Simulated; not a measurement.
Effect of the nuclear size on the nobelium ion No+, [Rn] 5f14 7s1. All-electron calculation, Dirac Kohn-Sham, relativistic LDA (MacDonald-Vosko exchange, VWN5 correlation), spin-unpolarised, spherical densities, finite nucleus; Fermi nuclear charge, rms radius 5.9 fm. Program: a radial shooting solver on a logarithmic mesh with Libxc functionals. The rms radius is varied about that value; shifts are against it.

[
 {"rms radius (fm)": "4.961", "total energy shift (eV)": "-284", "density at nucleus (e/bohr^3)": "1.61e+07", "1s1/2 shift (meV)": "-105000", "2s1/2 shift (meV)": "-19800", "5p1/2 shift (meV)": "-39.0", "6s1/2 shift (meV)": "-72.0", "6p1/2 shift (meV)": "-4.00", "7s1/2 shift (meV)": "-5.87", "7p1/2 (empty) shift (meV)": "0.889"},
 {"rms radius (fm)": "5.604", "total energy shift (eV)": "-90.7", "density at nucleus (e/bohr^3)": "1.474e+07", "1s1/2 shift (meV)": "-33700", "2s1/2 shift (meV)": "-6340", "5p1/2 shift (meV)": "-12.5", "6s1/2 shift (meV)": "-23.0", "6p1/2 shift (meV)": "-1.29", "7s1/2 shift (meV)": "-1.87", "7p1/2 (empty) shift (meV)": "0.283"},
 {"rms radius (fm)": "5.8989", "total energy shift (eV)": "0", "density at nucleus (e/bohr^3)": "1.42e+07", "1s1/2 shift (meV)": "0.000", "2s1/2 shift (meV)": "0.000", "5p1/2 shift (meV)": "0.000", "6s1/2 shift (meV)": "0.000", "6p1/2 shift (meV)": "0.000", "7s1/2 shift (meV)": "0.000", "7p1/2 (empty) shift (meV)": "0.000"},
 {"rms radius (fm)": "6.1408", "total energy shift (eV)": "75.4", "density at nucleus (e/bohr^3)": "1.379e+07", "1s1/2 shift (meV)": "28000", "2s1/2 shift (meV)": "5270", "5p1/2 shift (meV)": "10.4", "6s1/2 shift (meV)": "19.1", "6p1/2 shift (meV)": "1.07", "7s1/2 shift (meV)": "1.56", "7p1/2 (empty) shift (meV)": "-0.235"},
 {"rms radius (fm)": "6.9312", "total energy shift (eV)": "327", "density at nucleus (e/bohr^3)": "1.263e+07", "1s1/2 shift (meV)": "122000", "2s1/2 shift (meV)": "22900", "5p1/2 shift (meV)": "45.4", "6s1/2 shift (meV)": "82.8", "6p1/2 shift (meV)": "4.68", "7s1/2 shift (meV)": "6.75", "7p1/2 (empty) shift (meV)": "-1.02"}
]

Slopes of the eigenvalues against <r^2> in GHz/fm^2, as finite differences over the two radii next to the reference (eigenvalue slopes, not the field-shift constants of lines): 1s1/2 2360000, 2s1/2 445000, 5p1/2 879, 6s1/2 1610, 6p1/2 90.4, 7s1/2 132, 7p1/2 (empty) -19.9.

Timing: 5 timed runs behind this took 0.24 s of wall time each, on one thread (processor not recorded).
